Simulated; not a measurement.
A nudged elastic band was laid between two geometries of CH6Si + FH + H2O (13 atoms, charge 0, multiplicity 1).

Theory: RKS B3LYP-D4/def2-SVP.

| Property | Result |
| --- | --- |
| movable images | 7 |
| climbing image | yes |
| spring | 5.0 eV/Å² |
| optimiser | quadratic models (default) |
| start path | through a guess of the saddle point |
| force threshold | 0.03 eV/Å |
| iteration limit | 60 |
| end points | relaxed |

Image 0:

```xyz
13
Properties=species:S:1:pos:R:3
Si -0.606 -0.826 -1.015
C 1.055 0.053 -0.967
H -0.542 -2.028 -1.901
H -1.726 0.041 -1.460
H -0.948 -1.371 0.348
H -0.397 1.040 1.785
O -0.974 1.530 1.177
H 0.008 -0.995 1.564
F 0.542 -0.559 2.203
H 1.342 0.400 -1.972
H 1.848 -0.612 -0.592
H 0.972 0.919 -0.297
H -0.574 2.408 1.127
```

Image 8:

```xyz
13
Properties=species:S:1:pos:R:3
Si -1.854 -0.688 -0.343
C 2.003 0.479 -0.431
H -0.791 -1.616 -0.811
H -2.689 -0.272 -1.506
H -2.690 -1.315 0.706
H -0.348 0.092 1.687
O -1.186 0.693 0.387
H 1.530 0.069 0.470
F 0.123 -0.536 2.218
H 1.856 1.570 -0.477
H 1.575 0.009 -1.329
H 3.083 0.275 -0.404
H -0.612 1.241 -0.165
```

Q: What changes between the two ends?

A: Bonds broken: Si1–C2, H6–O7, H8–F9. Bonds formed: Si1–O7, C2–H8, H6–F9. CH6Si + FH + H2O becomes CH4 + FH + H4OSi.

Q: What energy profile does the band end with?

A: The run converged. The highest image is number 3 of 0 to 8, 1.77 eV above the first end and 2.81 eV above the last; the last end lies 1.04 eV below the first. Neighbouring images differ by up to 2.0 eV, so the band resolves the path poorly. A vibrational analysis at the climbing image gives one clearly imaginary mode, 1085i cm⁻¹: a first-order saddle point. The orbitals stay closed-shell, which can raise the energy where a bond breaks towards radicals; this wasn't checked here.

```tsv
image	path coordinate (Å)	energy (eV)	Si1–C2 (Å)	H6–O7 (Å)	H8–F9 (Å)
0	0.00	0.00	1.88	0.97	0.94
1	1.04	0.11	1.90	0.97	0.93
2	2.08	0.50	1.95	0.98	0.95
3	3.12	1.77	2.24	1.06	1.26
4	4.20	-0.18	2.87	1.49	1.90
5	5.28	-0.96	3.50	1.63	2.26
6	6.36	-1.03	4.02	1.66	2.33
7	7.44	-1.03	4.04	1.66	2.33
8	8.52	-1.04	4.03	1.66	2.32
```

Q: What is the geometry of the highest image?

A: 
```xyz
13
Properties=species:S:1:pos:R:3:forces:R:3
Si -0.945 -0.550 -0.472 0.00 0.00 -0.01
C 1.213 0.060 -0.508 0.00 0.00 -0.01
H -0.376 -1.704 -1.251 0.00 0.00 0.00
H -1.620 0.289 -1.502 0.00 0.00 0.00
H -1.844 -1.251 0.479 0.00 0.00 0.00
H -0.435 0.502 1.564 0.01 -0.01 0.01
O -1.085 0.942 0.845 -0.01 0.02 0.00
H 0.810 -0.302 0.679 0.00 0.00 0.01
F 0.520 -0.392 1.903 -0.01 0.01 0.00
H 0.792 0.461 -1.447 0.00 0.00 0.00
H 1.893 -0.753 -0.797 0.00 0.00 0.00
H 1.782 0.904 -0.080 0.00 0.00 0.00
H -0.704 1.795 0.586 0.00 0.00 0.00
```

Time of the run: 7 min on 2 threads of Arm Neoverse V1 (shared host), peak memory 0.24 GiB.
